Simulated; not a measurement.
The HOMO–LUMO gap down a group: B to In

Gas-phase molecules, one atom swapped for its congeners: C3H10BN `BN(C)CC`; C3H10AlN `CC[N](C)[AlH2]`; C3H10InN `CC[N](C)[InH2]`. The Ga member is missing. All are singlets with charge 0.

Shapes, held fixed at every level: PBE0-D4/def2-TZVP. Flexible molecules stand in one conformer, not always the lowest. Programs: an electronic-structure code. Values in eV.

(1) How should the HOMO–LUMO gap change along the series?

Answers

(1) At wB97X-V/def2-TZVPP the HOMO–LUMO gap falls at every step, from 11.99 to 8.73 eV. Every level shows the same order. For atoms past krypton def2 sets carry core potentials with scalar relativity. Orbital gaps aren't excitation energies, and the LUMO depends on the basis.

```tsv
level	C3H10BN	C3H10AlN	C3H10InN
SPW92/def2-TZVPP	5.39	3.75	2.96
PBE-D4/def2-TZVPP	5.47	3.82	3.01
r2SCAN-D4/def2-TZVPP	6.02	4.32	3.41
BHLYP-D4/def2-TZVPP	9.62	7.62	6.47
PBE0-D4/def2-TZVPP	7.60	5.74	4.77
r2SCAN0-D4/def2-TZVPP	7.97	6.08	5.06
wB97X-V/def2-TZVPP	11.99	9.93	8.73
```

Time and hardware: 21 timed runs behind this (inputs of 15 atoms) needed 1.2 to 20 s of wall time each (median 4.4 s), on 4 to 8 threads of Arm Neoverse V2 or Intel Xeon at 2.5 GHz (where recorded). Some hosts were shared, and the program was a development build.
